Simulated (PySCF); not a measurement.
A series of octahedral complexes of V(II)

All values are computed with PySCF: state-averaged CASSCF of the d shell with SC-NEVPT2, spin-free X2C, triple-zeta basis on the metal and double-zeta on the ligands, mean-field spin-orbit coupling; DFT geometries.

```
    complex  point group  M–L / Å  L–M–L / ° (cis)  solvent
[V(NCH)6]2+           Oh     2.10               90    water
[V(NH3)6]2+           S6     2.21            89–91    water
   [VCl6]4-           Oh     2.60               90    water
[V(H2O)6]2+           Th     2.11               90    water
[V(NCS)6]4-           C1     2.11               90    water
 [V(CN)6]4-           Oh     2.18               90    water
```

(1) Rank by 10Dq at CASSCF level, lowest first.
A. [V(CN)6]4-
B. [V(NCH)6]2+
C. [V(H2O)6]2+
D. [V(NCS)6]4-
E. [V(NH3)6]2+
F. [VCl6]4-

(2) What are the ground states and moments?

In [V(NH3)6]2+, [V(NCS)6]4- the symmetry is lower than cubic, so the total splitting isn't 10Dq alone: it holds the effect of the lower symmetry too.

Answers

(1) F (6407 cm⁻¹), C (12422 cm⁻¹), E (14958 cm⁻¹), D (16506 cm⁻¹), B (18036 cm⁻¹), A (21140 cm⁻¹).

(2) 
```json
{"complex": "[V(NCH)6]2+", "shell": "d3", "ground state (NEVPT2)": "4A2g", "total orbital splitting (CASSCF fit) / cm⁻¹": "18036", "μeff(300 K) / μB": "3.86"}
{"complex": "[V(NH3)6]2+", "shell": "d3", "ground state (NEVPT2)": "4Ag (from 4A2g)", "total orbital splitting (CASSCF fit) / cm⁻¹": "15134", "μeff(300 K) / μB": "3.86"}
{"complex": "[VCl6]4-", "shell": "d3", "ground state (NEVPT2)": "4A2g", "total orbital splitting (CASSCF fit) / cm⁻¹": "6407", "μeff(300 K) / μB": "3.85"}
{"complex": "[V(H2O)6]2+", "shell": "d3", "ground state (NEVPT2)": "4Ag", "total orbital splitting (CASSCF fit) / cm⁻¹": "12422", "μeff(300 K) / μB": "3.86"}
{"complex": "[V(NCS)6]4-", "shell": "d3", "ground state (NEVPT2)": "4A2g-like", "total orbital splitting (CASSCF fit) / cm⁻¹": "16516", "μeff(300 K) / μB": "3.86"}
{"complex": "[V(CN)6]4-", "shell": "d3", "ground state (NEVPT2)": "4A2g", "total orbital splitting (CASSCF fit) / cm⁻¹": "21140", "μeff(300 K) / μB": "3.87"}
```

Time and hardware: 6 timed runs behind this (inputs of 7 to 25 atoms) took 19 s to 2.4 min of wall time each (median 27 s), on one thread of various Arm Neoverse and Intel Xeon processors. The hosts were shared, so the times are rough.
